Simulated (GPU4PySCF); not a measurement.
Cu(hfac)(CO) (C₆HCuF₆O₃), SMILES [O+]#[C-]->[Cu]1[O]C(=CC(=[O]->1)C(F)(F)F)C(F)(F)F, multiplicity 1.

The structure is a stationary point at PBE-D3(BJ)/def2-TZVP. The spin state was assumed, not searched. The isomer is the one that the SMILES or the coordinates give; other isomers of the formula were not compared. Other conformers were not sampled.

These are GPU4PySCF with PBE-D3(BJ)/def2-TZVP values and carry that method's errors.

Frequencies are harmonic and unscaled.

| mode | ν (cm⁻¹) | IR (km/mol) | moving atoms (share of kinetic energy) |
|---|---|---|---|
| 1 | 16 | 0.2 | F 95 % |
| 2 | 17 | 0.0 | F 98 % |
| 3 | 41 | 0.1 | O 57 %, F 19 %, Cu 17 % |
| 4 | 46 | 0.0 | O 67 %, Cu 12 %, F 12 %, C 9 % |
| 5 | 86 | 0.0 | O 62 %, F 28 %, C 10 % |
| 6 | 95 | 0.1 | C 42 %, F 30 %, Cu 18 % |
| 7 | 105 | 1.4 | F 75 %, C 10 % |
| 8 | 154 | 0.1 | F 44 %, Cu 44 %, C 11 % |
| 9 | 162 | 6.7 | O 57 %, C 22 %, Cu 15 % |
| 10 | 183 | 10.4 | Cu 35 %, O 25 %, C 23 %, F 16 % |
| 11 | 244 | 2.5 | F 75 %, C 16 %, O 9 % |
| 12 | 249 | 0.7 | F 68 %, C 15 %, O 11 % |
| 13 | 254 | 0.0 | F 66 %, O 26 % |
| 14 | 304 | 1.5 | F 61 %, C 28 %, O 9 % |
| 15 | 338 | 2.0 | F 59 %, O 27 %, C 14 % |
| 16 | 351 | 0.1 | C 73 %, O 16 %, Cu 9 % |
| 17 | 366 | 3.4 | C 35 %, O 32 %, F 31 % |
| 18 | 379 | 0.5 | C 57 %, O 26 %, F 11 % |
| 19 | 464 | 6.8 | O 48 %, C 21 %, F 17 %, Cu 13 % |
| 20 | 473 | 3.3 | F 47 %, O 39 %, C 11 % |
| 21 | 490 | 0.0 | F 84 %, C 14 % |
| 22 | 505 | 4.0 | F 86 %, C 12 % |
| 23 | 514 | 0.0 | F 44 %, O 27 %, Cu 17 %, C 11 % |
| 24 | 571 | 16.7 | F 53 %, C 23 %, O 22 % |
| 25 | 573 | 0.4 | F 46 %, O 34 %, C 15 % |
| 26 | 652 | 73.8 | F 45 %, C 38 %, O 16 % |
| 27 | 715 | 0.0 | C 76 %, F 20 % |
| 28 | 716 | 5.3 | F 80 %, C 15 % |
| 29 | 761 | 1.2 | C 62 %, H 24 % |
| 30 | 790 | 17.1 | F 60 %, C 34 % |
| 31 | 823 | 43.0 | H 65 %, C 33 % |
| 32 | 930 | 7.2 | C 66 %, O 23 % |
| 33 | 1079 | 18.4 | C 71 %, F 20 %, O 8 % |
| 34 | 1105 | 486.0 | C 77 %, F 23 % |
| 35 | 1107 | 0.1 | C 78 %, F 22 % |
| 36 | 1122 | 19.3 | C 49 %, H 29 %, O 12 %, F 10 % |
| 37 | 1135 | 303.7 | C 68 %, F 16 %, H 13 % |
| 38 | 1149 | 489.9 | C 78 %, F 17 % |
| 39 | 1210 | 368.5 | C 58 %, H 31 %, F 9 % |
| 40 | 1291 | 29.3 | C 93 % |
| 41 | 1467 | 108.2 | C 61 %, O 28 %, H 11 % |
| 42 | 1535 | 286.9 | C 90 %, H 9 % |
| 43 | 1603 | 317.0 | C 74 %, O 25 % |
| 44 | 2102 | 727.9 | C 61 %, O 39 % |
| 45 | 3184 | 4.9 | H 92 %, C 8 % |
